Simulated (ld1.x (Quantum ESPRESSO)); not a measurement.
## Pseudopotential generation for Cr (Z = 24): TM, PBE, scalar-relativistic.

The input file (ld1.x (Quantum ESPRESSO) 7.5):

```
&input
   title='Cr', zed=24., rel=1, dft='PBE', iswitch=3,
   config='[Ar] 3d5 4s1 4p0',
   nld=3, rlderiv=1.80, eminld=-7.0, emaxld=5.0, deld=0.02
 /
 &inputp
   pseudotype=2, tm=.true., lloc=1,
   nlcc=.false.,
   file_pseudopw='Cr.UPF', file_wfcaegen='ae.wfc', file_wfcncgen='nc.wfc', file_beta='beta', file_chi='chi'
 /
3
3S  1  0   2.00   0.00  1.05  1.05  0.0
3D  3  2   5.00   0.00  1.65  1.65  0.0
3P  2  1   6.00   0.00  1.30  1.30  0.0
 &test
   configts(1)='3s2 3p6 3d5 4s1 4p0'
 /
```

Command:

```bash
ld1.x < Cr.in > Cr.out
```

Output (shortened: banner, matrices, multipoles, cross overlaps and the repeated all-electron block are left out):

```
Program LD1 v.7.5
     --------------------------- All-electron run ----------------------------

     Cr
     scalar relativistic calculation

     atomic number is 24.00
     dft =PBE   lsd =0 sic =0 latt =0  beta=0.20 tr2=1.0E-14
     Exchange-correlation= PBE
                           (   1   4   3   4   0   0   0)
     mesh =1183 r(mesh) =  99.18097 a.u. xmin = -7.00 dx = 0.01250
     1 Ry =  13.60569312 eV, c = 137.03599908

     n l     nl                  e(Ry)          e(Ha)          e(eV)
     1 0     1S 1( 2.00)      -432.2430      -216.1215     -5880.9659
     2 0     2S 1( 2.00)       -49.0343       -24.5172      -667.1462
     2 1     2P 1( 6.00)       -41.2106       -20.6053      -560.6988
     3 0     3S 1( 2.00)        -5.4382        -2.7191       -73.9910
     3 1     3P 1( 6.00)        -3.3400        -1.6700       -45.4429
     3 2     3D 1( 5.00)        -0.2141        -0.1070        -2.9129
     4 0     4S 1( 1.00)        -0.2945        -0.1473        -4.0069
     4 1     4P 1( 0.00)        -0.0727        -0.0363        -0.9885

     final scf error:  2.9E-15 reached in  30 iterations

     Etot =   -2101.058399 Ry,   -1050.529200 Ha,  -28586.355814 eV

     Ekin =    2122.324354 Ry,    1061.162177 Ha,   28875.693865 eV
     Encl =   -5013.937674 Ry,   -2506.968837 Ha,  -68218.097330 eV
     Eh   =     887.776586 Ry,     443.888293 Ha,   12078.815786 eV
     Exc  =     -97.221665 Ry,     -48.610832 Ha,   -1322.768135 eV

     normalization and overlap integrals

     s(1S/1S) =  1.000000  <r> =   0.0636  <r2> =    0.0054  r(max) =   0.0417
     s(2S/2S) =  1.000000  <r> =   0.2931  <r2> =    0.1015  r(max) =   0.2428
     s(2P/2P) =  1.000000  <r> =   0.2598  <r2> =    0.0831  r(max) =   0.1988
     s(3S/3S) =  1.000000  <r> =   0.9019  <r2> =    0.9400  r(max) =   0.7764
     s(3P/3P) =  1.000000  <r> =   0.9660  <r2> =    1.1034  r(max) =   0.7961
     s(3D/3D) =  1.000000  <r> =   1.5165  <r2> =    3.3298  r(max) =   0.8369
     s(4S/4S) =  1.000000  <r> =   3.4357  <r2> =   13.7956  r(max) =   2.7441
     s(4P/4P) =  1.000000  <r> =   5.2574  <r2> =   33.3166  r(max) =   3.9430

     ------------------------ End of All-electron run ------------------------

     --------------------- Generating NC pseudopotential ---------------------

      Generating local pot.: lloc=1, matching radius rcloc =   1.3000

      Wfc   3S  rcut= 1.048  Using Troullier-Martins method

      Wfc   3D  rcut= 1.644  Using Troullier-Martins method

     ------------------- End of pseudopotential generation -------------------

     Computing logarithmic derivative in   1.80528
     Computing logarithmic derivative in   1.80528
     Computing the partial wave expansion
     R is outside the sphere for l=    0 j= 0.00
       no projector for channel:   1
     R is outside the sphere for l=    2 j= 0.00

     ---------------------- Testing the pseudopotential ----------------------

     Cr
     scalar relativistic calculation

     atomic number is 24.00   valence charge is 14.00
     dft =PBE   lsd =0 sic =0 latt =0  beta=0.20 tr2=1.0E-14
     mesh =1183 r(mesh) =  99.18097 xmin = -7.00 dx = 0.01250

     n l     nl             e AE (Ry)        e PS (Ry)    De AE-PS (Ry)
     1 0     3S   1( 2.00)       -5.43824       -5.43830        0.00006
     2 1     3P   1( 6.00)       -3.33999       -3.34001        0.00002
     3 2     3D   1( 5.00)       -0.21409       -0.21409        0.00000
     2 0     4S   1( 1.00)       -0.29450       -0.30057        0.00607  !
     3 1     4P   1( 0.00)       -0.07265       -0.07333        0.00068

     eps = 9.0E-15  iter = 21

     Etot =   -2101.058399 Ry,   -1050.529200 Ha,  -28586.355814 eV
     Etotps =  -171.978078 Ry,     -85.989039 Ha,   -2339.880948 eV

     Ekin =      80.635762 Ry,      40.317881 Ha,    1097.105431 eV
     Encl =    -374.338083 Ry,    -187.169041 Ha,   -5093.129080 eV
     Ehrt =     145.581569 Ry,      72.790784 Ha,    1980.738146 eV
     Ecxc =     -19.637797 Ry,      -9.818899 Ha,    -267.185845 eV
     Epseu=      -4.219528 Ry,      -2.109764 Ha,     -57.409600 eV

     ---------------------- End of pseudopotential test ----------------------
```

Generation and configuration tests took about 1.6 s on one core of a shared server CPU.

Transferability test of the new file with ld1.x, input:

```
&input
   title='Cr', zed=24., rel=1, dft='PBE', iswitch=2,
   config='[Ar] 3d5 4s1 4p0'
 /
 &test
   file_pseudo='Cr.UPF', nconf=8,
   configts(1)='3s2 3p6 3d5 4s1 4p0',
   configts(2)='3s2 3p6 3d5 4s0 4p0',
   configts(3)='3s2 3p6 3d4 4s0 4p0',
   configts(4)='3s2 3p6 3d3 4s0 4p0',
   configts(5)='3s2 3p6 3d5.5 4s0.5 4p0',
   configts(6)='3s2 3p6 3d2 4s0 4p0',
   configts(7)='3s2 3p6 3d4 4s1 4p0',
   configts(8)='3s2 3p6 3d4 4s1 4p1'
 /
```

```bash
ld1.x < Cr.test.in > Cr.test.out
```

Pseudopotential blocks of its output, shortened (energy terms left out):

```
     ---------------------- Testing the pseudopotential ----------------------

     n l     nl             e AE (Ry)        e PS (Ry)    De AE-PS (Ry)
     1 0     3S   1( 2.00)       -5.43824       -5.43830        0.00006
     2 1     3P   1( 6.00)       -3.33999       -3.34001        0.00002
     3 2     3D   1( 5.00)       -0.21409       -0.21409        0.00000
     2 0     4S   1( 1.00)       -0.29450       -0.30057        0.00607  !
     3 1     4P   1( 0.00)       -0.07265       -0.07333        0.00068

     eps = 6.3E-15  iter = 21

     Etot =   -2101.058399 Ry,   -1050.529200 Ha,  -28586.355814 eV
     Etotps =  -171.978078 Ry,     -85.989039 Ha,   -2339.880947 eV

     ---------------------- End of pseudopotential test ----------------------

          ---------------------- Testing the pseudopotential ----------------------

     n l     nl             e AE (Ry)        e PS (Ry)    De AE-PS (Ry)
     1 0     3S   1( 2.00)       -5.95220       -5.95690        0.00470
     2 1     3P   1( 6.00)       -3.85684       -3.86124        0.00440
     3 2     3D   1( 5.00)       -0.72577       -0.73038        0.00462
     2 0     4S   1( 0.00)       -0.73147       -0.74173        0.01027  !
     3 1     4P   1( 0.00)       -0.44104       -0.44429        0.00325

     eps = 9.3E-15  iter = 16

     Etot =   -2100.551196 Ry,   -1050.275598 Ha,  -28579.454958 eV
     Etotps =  -171.462740 Ry,     -85.731370 Ha,   -2332.869422 eV
     dEtot_ae =       0.507204 Ry
     dEtot_ps =       0.515338 Ry,   Delta E=      -0.008134 Ry

     ---------------------- End of pseudopotential test ----------------------

          ---------------------- Testing the pseudopotential ----------------------

     n l     nl             e AE (Ry)        e PS (Ry)    De AE-PS (Ry)
     1 0     3S   1( 2.00)       -6.99316       -7.00151        0.00834  !
     2 1     3P   1( 6.00)       -4.88474       -4.89309        0.00834  !
     3 2     3D   1( 4.00)       -1.67988       -1.68603        0.00615  !
     2 0     4S   1( 0.00)       -1.37009       -1.38770        0.01760  !
     3 1     4P   1( 0.00)       -0.98872       -0.99552        0.00680  !

     eps = 8.4E-15  iter = 21

     Etot =   -2099.371357 Ry,   -1049.685678 Ha,  -28563.402430 eV
     Etotps =  -170.277147 Ry,     -85.138574 Ha,   -2316.738612 eV
     dEtot_ae =       1.687043 Ry
     dEtot_ps =       1.700930 Ry,   Delta E=      -0.013888 Ry

     ---------------------- End of pseudopotential test ----------------------

          ---------------------- Testing the pseudopotential ----------------------

     n l     nl             e AE (Ry)        e PS (Ry)    De AE-PS (Ry)
     1 0     3S   1( 2.00)       -8.28423       -8.29077        0.00654  !
     2 1     3P   1( 6.00)       -6.15492       -6.16234        0.00742  !
     3 2     3D   1( 3.00)       -2.87533       -2.87350       -0.00183
     2 0     4S   1( 0.00)       -2.13084       -2.15907        0.02824  !
     3 1     4P   1( 0.00)       -1.66504       -1.67710        0.01206  !

     eps = 9.7E-16  iter = 18

     Etot =   -2097.111372 Ry,   -1048.555686 Ha,  -28532.653769 eV
     Etotps =  -168.013776 Ry,     -84.006888 Ha,   -2285.943882 eV
     dEtot_ae =       3.947027 Ry
     dEtot_ps =       3.964301 Ry,   Delta E=      -0.017274 Ry

     ---------------------- End of pseudopotential test ----------------------

          ---------------------- Testing the pseudopotential ----------------------

     n l     nl             e AE (Ry)        e PS (Ry)    De AE-PS (Ry)
     1 0     3S   1( 2.00)       -5.34104       -5.34225        0.00120
     2 1     3P   1( 6.00)       -3.24635       -3.24736        0.00100
     3 2     3D   1( 5.50)       -0.14274       -0.14400        0.00126
     2 0     4S   1( 0.50)       -0.27284       -0.27896        0.00612  !
     3 1     4P   1( 0.00)       -0.06427       -0.06534        0.00106

     eps = 8.4E-15  iter = 25

     Etot =   -2101.005039 Ry,   -1050.502520 Ha,  -28585.629816 eV
     Etotps =  -171.921987 Ry,     -85.960993 Ha,   -2339.117794 eV
     dEtot_ae =       0.053360 Ry
     dEtot_ps =       0.056091 Ry,   Delta E=      -0.002731 Ry

     ---------------------- End of pseudopotential test ----------------------

          ---------------------- Testing the pseudopotential ----------------------

     n l     nl             e AE (Ry)        e PS (Ry)    De AE-PS (Ry)
     1 0     3S   1( 2.00)       -9.75943       -9.75144       -0.00799  !
     2 1     3P   1( 6.00)       -7.60492       -7.59931       -0.00561  !
     3 2     3D   1( 2.00)       -4.26285       -4.23312       -0.02973  !
     2 0     4S   1( 0.00)       -2.99021       -3.03202        0.04180  !
     3 1     4P   1( 0.00)       -2.44832       -2.46661        0.01828  !

     eps = 6.5E-15  iter = 16

     Etot =   -2093.556959 Ry,   -1046.778479 Ha,  -28484.293517 eV
     Etotps =  -164.472975 Ry,     -82.236487 Ha,   -2237.768824 eV
     dEtot_ae =       7.501440 Ry
     dEtot_ps =       7.505103 Ry,   Delta E=      -0.003662 Ry

     ---------------------- End of pseudopotential test ----------------------

          ---------------------- Testing the pseudopotential ----------------------

     n l     nl             e AE (Ry)        e PS (Ry)    De AE-PS (Ry)
     1 0     3S   1( 2.00)       -6.31195       -6.31190       -0.00006
     2 1     3P   1( 6.00)       -4.20377       -4.20407        0.00030
     3 2     3D   1( 4.00)       -1.01463       -1.01334       -0.00129
     2 0     4S   1( 1.00)       -0.83821       -0.84920        0.01099  !
     3 1     4P   1( 0.00)       -0.51648       -0.51893        0.00245

     eps = 6.8E-15  iter = 14

     Etot =   -2100.471365 Ry,   -1050.235683 Ha,  -28578.368807 eV
     Etotps =  -171.391345 Ry,     -85.695672 Ha,   -2331.898038 eV
     dEtot_ae =       0.587034 Ry
     dEtot_ps =       0.586733 Ry,   Delta E=       0.000301 Ry

     ---------------------- End of pseudopotential test ----------------------

          ---------------------- Testing the pseudopotential ----------------------

     n l     nl             e AE (Ry)        e PS (Ry)    De AE-PS (Ry)
     1 0     3S   1( 2.00)       -5.84193       -5.84002       -0.00191
     2 1     3P   1( 6.00)       -3.73309       -3.73166       -0.00143
     3 2     3D   1( 4.00)       -0.54691       -0.54381       -0.00310
     2 0     4S   1( 1.00)       -0.42770       -0.43592        0.00822  !
     3 1     4P   1( 1.00)       -0.15520       -0.15617        0.00098

     eps = 7.7E-15  iter = 14

     Etot =   -2100.800717 Ry,   -1050.400359 Ha,  -28582.849872 eV
     Etotps =  -171.722390 Ry,     -85.861195 Ha,   -2336.402134 eV
     dEtot_ae =       0.257682 Ry
     dEtot_ps =       0.255688 Ry,   Delta E=       0.001994 Ry

     ---------------------- End of pseudopotential test ----------------------
```
